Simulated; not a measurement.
The input:
Input:
```yaml
crystal:
  periodic: [false, false, false]
  atoms:
    - {symbol: P, position_ang: [-0.00000000, -0.00000000, -0.99122351]}
    - {symbol: P, position_ang: [0.00000000, 0.00000000, 0.99122351]}
basis:
  gaussian:
    orbitals: cc-pVDZ
total_charge: -1
magnetization: {spin_polarized: true, initial_magnetization: 1}
correlation: {method: bccd}
```

Problem. What does this run give for the MP2 correlation energy, coupled-cluster correlation energy (without the perturbative part), number of basis functions?

Solution. 
```yaml
MP2 correlation energy: -0.1977 Eh
coupled-cluster correlation energy (without the perturbative part): -0.2353 Eh
number_of_basis_functions: 36
```

A gas-phase anion may not be bound at this level; its values then depend on the basis. The unrestricted Hartree–Fock reference found here is strongly spin-contaminated (S² = 1.17, well above a pure doublet's value), and both correlation energies are counted from it.
